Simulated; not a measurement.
The numbers below are computed, except where a source is named.
Species: Bk61+. Configuration: [Kr]. Level of theory: scalar-relativistic Kohn-Sham, SCAN, spin-polarised, spherical densities, finite nucleus; meta-GGA in the generalised Kohn-Sham scheme; Fermi nuclear charge, rms radius 5.82 fm (estimated from 0.836 A^(1/3) + 0.57 fm) (a radial shooting solver on a logarithmic mesh with Libxc functionals).

Normalised radial functions P(r) = r R(r), r in bohr:

r               3p
0.0008291   0.0196
0.001054    0.0287
0.001329    0.0413
0.00169     0.0602
0.002148    0.0875
0.002709    0.1252
0.003444    0.1806
0.004343    0.2557
0.005521    0.3629
0.006963    0.5026
0.008852    0.6913
0.01125     0.9270
0.01419     1.1917
0.01804     1.4751
0.02275     1.7027
0.02892     1.7954
0.03677     1.6171
0.04637     1.0755
0.05895     0.1002
0.07434    -1.1068
0.0945     -2.2820
0.1201     -2.9244
0.1515     -2.7755
0.1926     -1.9747
0.2429     -1.0481
0.3088     -0.3760
0.3894     -0.0901
0.495      -0.0117
0.6293     -0.0007
0.7936     0.0000

3p: eigenvalue -8675.9 eV, 1 radial node at r = 0.0602 bohr, <r> = 0.139 bohr, 90 % of the charge inside 0.208 bohr.

Empty levels of this run are not shown, since the potential may be unsettled where no density lies.

Run time: the run behind this needed 0.19 s on one thread (processor not recorded).
